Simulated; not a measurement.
**Molecular dynamics of BClH₅NOSi**

Input:

```yaml
crystal:
  periodic: [false, false, false]
  atoms:
    - { symbol: "N", position_ang: [-1.295874, -0.467176, -1.093001] }
    - { symbol: Si, position_ang: [-0.404173, -0.669463, 0.366561] }
    - { symbol: Cl, position_ang: [0.830741, -2.385108, 0.238998] }
    - { symbol: B, position_ang: [0.79237, 0.859412, 0.756022] }
    - { symbol: O, position_ang: [1.224242, 1.602347, -0.260566] }
    - { symbol: H, position_ang: [-0.759231, -0.193044, -1.916232] }
    - { symbol: H, position_ang: [-1.913696, -1.233811, -1.361823] }
    - { symbol: H, position_ang: [-1.329995, -0.988119, 1.401091] }
    - { symbol: H, position_ang: [1.116986, 1.093174, 1.850037] }
    - { symbol: H, position_ang: [1.821731, 2.330588, 0.021614] }
basis:
  gaussian: { orbitals: STO-3G }
hamiltonian:
  xc: hf
md:
  timestep: 1.0
  n_steps: 400
  ensemble: nve
  temperature: 400.0
  initial_velocities: maxwell_boltzmann
  seed: 432332
scf:
  lower_state_search: "off"
```

Launched with:

```bash
$ dft run input.yaml --threads 1 --pin off --max-ram 2048MiB --backend cpu --events-out ev --progress --plain --runs-dir out
```

It starts from a relaxed structure.

Output, in part (step lines, the closing report, with atoms numbered from 0):

```
md step     0: t =     0.00 fs  T =   400.0 K  F+E_penalty+E_count = -24358.97872406 eV  E_kin = 0.413632 eV  conserved = -24358.56509207 eV  (25 SCF iters)
md step     1: t =     1.00 fs  T =   316.8 K  F+E_penalty+E_count = -24358.88077084 eV  E_kin = 0.327640 eV  conserved = -24358.55313037 eV  (19 SCF iters)
md step     2: t =     2.00 fs  T =   222.6 K  F+E_penalty+E_count = -24358.76938637 eV  E_kin = 0.230144 eV  conserved = -24358.53924281 eV  (20 SCF iters)
md step     3: t =     3.00 fs  T =   260.7 K  F+E_penalty+E_count = -24358.82412837 eV  E_kin = 0.269552 eV  conserved = -24358.55457635 eV  (19 SCF iters)
md step     4: t =     4.00 fs  T =   282.0 K  F+E_penalty+E_count = -24358.85146018 eV  E_kin = 0.291574 eV  conserved = -24358.55988588 eV  (19 SCF iters)
md step     5: t =     5.00 fs  T =   205.3 K  F+E_penalty+E_count = -24358.76162991 eV  E_kin = 0.212291 eV  conserved = -24358.54933893 eV  (19 SCF iters)
md step     6: t =     6.00 fs  T =   145.7 K  F+E_penalty+E_count = -24358.69486132 eV  E_kin = 0.150656 eV  conserved = -24358.54420526 eV  (20 SCF iters)
md step     7: t =     7.00 fs  T =   166.9 K  F+E_penalty+E_count = -24358.72430551 eV  E_kin = 0.172637 eV  conserved = -24358.55166877 eV  (19 SCF iters)
[... lines left out ...]
md step   397: t =   397.00 fs  T =   138.8 K  F+E_penalty+E_count = -24358.69614109 eV  E_kin = 0.143538 eV  conserved = -24358.55260321 eV  (20 SCF iters)
md step   398: t =   398.00 fs  T =   155.4 K  F+E_penalty+E_count = -24358.71313027 eV  E_kin = 0.160713 eV  conserved = -24358.55241767 eV  (19 SCF iters)
md step   399: t =   399.00 fs  T =   161.7 K  F+E_penalty+E_count = -24358.71485495 eV  E_kin = 0.167216 eV  conserved = -24358.54763880 eV  (20 SCF iters)
md step   400: t =   400.00 fs  T =   203.5 K  F+E_penalty+E_count = -24358.76132635 eV  E_kin = 0.210449 eV  conserved = -24358.55087699 eV  (20 SCF iters)
Total energy: -24358.76132635 eV, -895.1679677819 hartree
Atom 0 at    -1.384996    -0.542914    -1.092408 Å, force     0.178599     0.817197    -1.156092 eV/Å
Atom 1 at    -0.429364    -0.648318     0.289710 Å, force     1.133678    -0.326599     1.301146 eV/Å
Atom 2 at     0.853864    -2.350236     0.275190 Å, force    -0.158165    -0.010237    -0.252538 eV/Å
Atom 3 at     0.868968     0.759685     0.722603 Å, force    -0.249463    -0.252219     0.131777 eV/Å
Atom 4 at     1.235857     1.650355    -0.196734 Å, force     2.225963     1.833098     1.552762 eV/Å
Atom 5 at    -0.993868    -0.205734    -1.983378 Å, force    -0.146509    -0.252195     0.723329 eV/Å
Atom 6 at    -1.994328    -1.318972    -1.274047 Å, force    -0.657502    -0.613677    -0.291598 eV/Å
Atom 7 at    -1.223103    -0.922432     1.432593 Å, force    -0.473861    -0.064281    -0.097566 eV/Å
Atom 8 at     1.317415     0.728927     1.811111 Å, force    -0.062326     0.230826    -0.491933 eV/Å
Atom 9 at     1.950956     2.271418     0.213834 Å, force    -1.790413    -1.361912    -1.419285 eV/Å
Dipole moment:    -0.104165     0.766289    -0.058810 e Å
```

The steps, from the saved trajectory:

| time (fs) | T (K) | potential energy less start (eV) | conserved less start (meV/atom) |
| --- | --- | --- | --- |
| 0.0 | 400 | 0.000 | 0.00 |
| 13.0 | 154 | 0.277 | 2.25 |
| 26.0 | 228 | 0.186 | 0.82 |
| 39.0 | 141 | 0.286 | 1.75 |
| 52.0 | 177 | 0.244 | 1.35 |
| 65.0 | 208 | 0.211 | 1.25 |
| 78.0 | 166 | 0.259 | 1.73 |
| 91.0 | 219 | 0.197 | 1.03 |
| 104.0 | 129 | 0.301 | 2.11 |
| 117.0 | 251 | 0.159 | 0.55 |
| 130.0 | 209 | 0.215 | 1.77 |
| 143.0 | 253 | 0.163 | 1.12 |
| 156.0 | 170 | 0.251 | 1.38 |
| 169.0 | 142 | 0.285 | 1.80 |
| 182.0 | 215 | 0.201 | 0.99 |
| 195.0 | 216 | 0.204 | 1.40 |
| 208.0 | 214 | 0.205 | 1.24 |
| 221.0 | 248 | 0.169 | 1.23 |
| 234.0 | 143 | 0.283 | 1.70 |
| 247.0 | 218 | 0.201 | 1.32 |
| 260.0 | 188 | 0.238 | 1.93 |
| 273.0 | 268 | 0.142 | 0.50 |
| 286.0 | 124 | 0.306 | 2.03 |
| 299.0 | 200 | 0.214 | 0.73 |
| 312.0 | 190 | 0.232 | 1.51 |
| 325.0 | 136 | 0.291 | 1.84 |
| 338.0 | 268 | 0.146 | 0.91 |
| 351.0 | 177 | 0.248 | 1.77 |
| 364.0 | 241 | 0.171 | 0.63 |
| 377.0 | 143 | 0.287 | 2.08 |
| 390.0 | 256 | 0.154 | 0.48 |

The run went to its last step. The conserved energy stayed within 2.6 meV per atom of its start (net change 1.4 meV per atom), so the integration is sound. The temperature averaged 0.50 of the 400 K drawn at the start: a run that starts near a minimum puts about half its kinetic energy into the potential. A run of 0.4 ps of so small a system gives no equilibrium averages. Limits of this set-up: minimal basis.

The same pairs are bonded in the first frame and the last. Pairs count as bonded within 1.25 times the sum of covalent radii (0.12 Å more for H–H).

Last frame:

```xyz
10
Properties=species:S:1:pos:R:3
N -1.385 -0.543 -1.092
Si -0.429 -0.648 0.290
Cl 0.854 -2.350 0.275
B 0.869 0.760 0.723
O 1.236 1.650 -0.197
H -0.994 -0.206 -1.983
H -1.994 -1.319 -1.274
H -1.223 -0.922 1.433
H 1.317 0.729 1.811
H 1.951 2.271 0.214
```

The run took 4.3 min on 1 thread of Arm Neoverse V1, on a shared host, peak memory 0.084 GiB.
